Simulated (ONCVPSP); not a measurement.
**U (Z = 92): excitation energies, all-electron against ONCV**

| Item | Value |
| --- | --- |
| Element | U |
| Generator | ONCVPSP 4.0.1 |
| Type | optimised norm-conserving Vanderbilt (ONCV) |
| Functional | PBE |
| Relativity | scalar-relativistic |
| Frozen core | [Xe] 4f14 5d10 |
| Valence charge | 14 |
| Reference configuration | 5f3 6s2 6p6 6d1 7s1.5 7p0.5 |
| Partial waves | 6s+7s: rc 2.35 bohr, ncon 5, nbas 8, qcut 4.7 1/bohr, 2 projectors; 6p+7p: rc 2.35 bohr, ncon 4, nbas 7, qcut 4.6 1/bohr, 2 projectors; 6d: rc 3.35 bohr, ncon 3, nbas 7, qcut 4.5 1/bohr, 2 projectors, debl 0.3 Ha; 5f: rc 1.10 bohr, ncon 5, nbas 8, qcut 11.7 1/bohr, 2 projectors, debl 1.6 Ha |
| Local potential | polynomial inside 1.05 bohr (lpopt 5, dvloc0 2 Ha) |
| Core correction | Teter function, fcfact 2.25, rcfact 1.55 |

Energies are relative to the spin-unpolarised reference configuration 5f3 6s2 6p6 6d1 7s1.5 7p0.5; without spin polarisation the order of configurations can differ from experiment.

Problem. Give the all-electron excitation energy and the error of the potential for: 5f3 6s2 6p6 6d1 7s2 7p0; 5f3 6s2 6p6 6d1 7s1 7p0; 5f3 6s2 6p6 6d1 7s0 7p0; 5f3 6s2 6p6 6d2 7s1 7p0.

Solution.

```csv
valence configuration,charge,ΔE all-electron (eV),error AE − PS (meV)
5f3 6s2 6p6 6d1 7s2 7p0,0,-1.567,+0.6
5f3 6s2 6p6 6d1 7s1 7p0,+1,5.140,-3.2
5f3 6s2 6p6 6d1 7s0 7p0,+2,17.188,-13
5f3 6s2 6p6 6d2 7s1 7p0,0,0.408,-8.0
```

Levels in the configuration 5f3 6s2 6p6 6d1 7s0 7p0:

| level | all-electron (eV) | pseudo (eV) |
| --- | --- | --- |
| 5f | -16.334 | -16.348 |
| 6s | -60.958 | -60.966 |
| 6p | -36.278 | -36.271 |
| 6d | -14.180 | -14.177 |

Note: ghosts flagged at negative energy: s at -288.0 eV, p at -88.9 eV; GHOST(+) flagged for d at 9.1 eV. A true bound ghost makes a file unfit for plane-wave use.

The ONCVPSP run behind this took 8.3 s of wall time on one thread (processor not recorded).
